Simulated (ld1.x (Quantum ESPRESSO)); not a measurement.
**cadmium: PAW pseudisation with LDA (PZ), fully relativistic reference atom.**

ld1.x (Quantum ESPRESSO) 7.5 input, shortened:

```
&input
   title='Cd', zed=48., rel=2, dft='PZ', iswitch=3,
   config='[Kr] 4d10 4f-2 5s1 5p1', rel_dist='average'
 /
 &inputp
   pseudotype=3, lpaw=.true., tm=.true., lloc=-1, rcloc=1.65,
   nlcc=.true., new_core_ps=.true., rcore=1.50,
   which_augfun='PSQ', rmatch_augfun_nc=.true.
 /
7
5S  1  0   1.00   0.00  1.90  2.30  0.0
5S  1  0   0.00   0.95  1.90  2.30  0.0
5P  2  1   1.00   0.00  1.95  2.20  0.0
5P  2  1   0.00   0.50  1.95  2.20  0.0
4D  3  2  10.00   0.00  1.30  1.65  0.0
4D  3  2   0.00  -0.70  1.30  1.65  0.0
4F  4  3  -2.00   0.10  2.10  2.70  0.0
 &test
   configts(1)='4d10 5s1 5p1'
 /
```

Open shells are filled in proportion to 2j + 1 (rel_dist='average').

All-electron outer shells of the reference configuration (LDA (PZ), scalar-relativistic, ld1.x):

```csv
shell,level (eV),outermost node (bohr),outermost maximum (bohr)
4s,-107.78,0.43,0.79
4p,-68.93,0.43,0.84
4d,-13.78,0.42,0.98
5s,-7.22,1.06,2.29
5p,-2.26,1.19,3.09
```

Question: Is a potential produced?

Answer: No. ld1.x (Quantum ESPRESSO) 7.5 stopped with "new_paw_hamiltonian: negative rho": the spherical valence density built from the smooth waves and the augmentation charge turned negative at some radius.

The run behind this lasted 0.22 s of wall time on one thread (processor not recorded).
